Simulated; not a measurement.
**Ligand exchange: C3H4BF + C3H5F3 → C2HBF2 + C4H8F2**

Gas-phase species: C3H4BF `C#CB(C)F`, singlet; C3H5F3 (1,2,3-trifluoropropane) `FCC(F)CF`, singlet; C2HBF2 `C#CB(F)F`, singlet; C4H8F2 `CCC(F)CF`, singlet. The partners trade CH3 for F: B–CH3 and C–F bonds give way to B–F and C–CH3.

Shapes, held fixed at every level: PBE0-D4/def2-TZVP. Flexible molecules stand in one conformer, not always the lowest. Programs: an electronic-structure code. The zero-point and thermal change to 298 K, harmonic and unscaled (PBE0-D4/def2-TZVP), is +4.1 kJ/mol.

| level | kind | ΔH(298 K) (kJ/mol) | less CCSD(T)/CBS estimate | core time (sum over the molecules) |
| --- | --- | --- | --- | --- |
| r2SCAN-D4/def2-TZVPP | meta-GGA | -177.5 | +7.1 | 37 s |
| B3LYP-D4/def2-TZVPP | global hybrid | -175.5 | +9.1 | 38 s |
| BHLYP-D4/def2-TZVPP | global hybrid | -180.2 | +4.4 | 25 s |
| wB97X-V/def2-TZVPP | range-separated hybrid | -174.2 | +10.4 | 58 s |
| B2PLYP/def2-TZVPP | double hybrid | -180.7 | +3.9 | 46 s |
| MP2/def2-SVP | perturbation theory | -204.6 | -20.0 | – |
| CCSD(T)/CBS estimate | coupled cluster or CI | -184.6 | 0.0 | – |

The highest level, CCSD(T)/CBS estimate, gives ΔH(298 K) = -184.6 kJ/mol; the levels span -204.6 to -174.2. The column of differences is taken from that level and isn't an error. No measured value is set beside it here. The CBS estimate extrapolates MP2 from def2-TZVPP and def2-QZVPP and adds CCSD(T) − MP2 in the triple-zeta set, cores frozen. Core time is wall time times threads, on shared x86 and Arm servers, and rough.

Run times: 36 timed runs behind this (inputs of 6 to 14 atoms) took 1 s to 4 min of wall time each (median 4.4 s), on 2 to 4 threads of Arm Neoverse V2 or Intel Xeon 6975P-C (where recorded). Among them: BHLYP-D4/def2-TZVPP single point (4 runs), 1 to 2.4 s each; CCSD(T)/def2-TZVPP single point (4 runs), 18 s to 4 min each. The times give a sense of scale, and aren't a controlled comparison. Some hosts were shared with other jobs. The program was a development build.
